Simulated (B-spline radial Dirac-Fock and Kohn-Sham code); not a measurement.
**X-ray scattering factor of Md²⁵⁺**

System: Md²⁵⁺ in the configuration [Xe] 4f14 5d8.

The run's input, task.json:

```json
{"items": [{
  "Z": 101,
  "q": 25,
  "cfg": [[1, 0, 2], [2, 0, 2], [2, 1, 6], [3, 0, 2], [3, 1, 6], [3, 2, 10], [4, 0, 2], [4, 1, 6], [4, 2, 10], [4, 3, 14], [5, 0, 2], [5, 1, 6], [5, 2, 8]],
  "A": 258,
  "rrms": 5.8921,
  "do": ["scatter"],
  "s": [0.0, 0.05, 0.1, 0.15, 0.2, 0.25, 0.3, 0.35, 0.4, 0.45, 0.5, 0.6, 0.7, 0.8, 0.9, 1.0, 1.1, 1.2, 1.4, 1.6, 1.8, 2.0, 2.5, 3.0, 3.5, 4.0, 5.0, 6.0],
  "pz": [0, 0.1, 0.15, 0.22, 0.32, 0.46, 0.68, 0.99, 1.5, 2.1, 3.1, 4.6, 6.7, 9.9, 15.0, 21.0, 31.0, 46.0, 67.0, 98.0, 140.0],
  "hv_scatter": [1000, 5000, 8047.8, 10000, 20000, 30000, 200000, 1000000]
}]}
```

Run with: `python xray_run.py task.json out`

Model: Dirac-Fock orbitals of the configuration average with a finite nucleus. Program: an atomic code on a B-spline grid. f₀ is the Fourier transform of the spherical electron density, S the Waller-Hartree incoherent function, and s = sin θ/λ.

| s (Å⁻¹) | f₀ | S |
| --- | --- | --- |
| 0 | 76.000 | 0.000 |
| 0.05 | 75.805 | 0.159 |
| 0.1 | 75.228 | 0.626 |
| 0.15 | 74.284 | 1.375 |
| 0.2 | 73.001 | 2.365 |
| 0.25 | 71.416 | 3.547 |
| 0.3 | 69.573 | 4.869 |
| 0.35 | 67.517 | 6.283 |
| 0.4 | 65.301 | 7.746 |
| 0.45 | 62.973 | 9.227 |
| 0.5 | 60.581 | 10.703 |
| 0.6 | 55.776 | 13.595 |
| 0.7 | 51.169 | 16.386 |
| 0.8 | 46.940 | 19.079 |
| 0.9 | 43.169 | 21.675 |
| 1 | 39.861 | 24.153 |
| 1.1 | 36.968 | 26.484 |
| 1.2 | 34.420 | 28.647 |
| 1.4 | 30.084 | 32.454 |
| 1.6 | 26.439 | 35.681 |
| 1.8 | 23.313 | 38.517 |
| 2 | 20.673 | 41.102 |
| 2.5 | 16.114 | 46.845 |
| 3 | 13.630 | 51.714 |
| 3.5 | 11.953 | 55.636 |
| 4 | 10.437 | 58.651 |
| 5 | 7.744 | 62.838 |
| 6 | 5.995 | 65.699 |

f₀ starts at the number of electrons, 76, and has fallen to half at s ≈ 1.06 Å⁻¹. The sum of ⟨r²⟩ over the electrons is 10.59 bohr².

Values without a named source are computed, but for edge energies of neutral atoms, which are taken from tables.
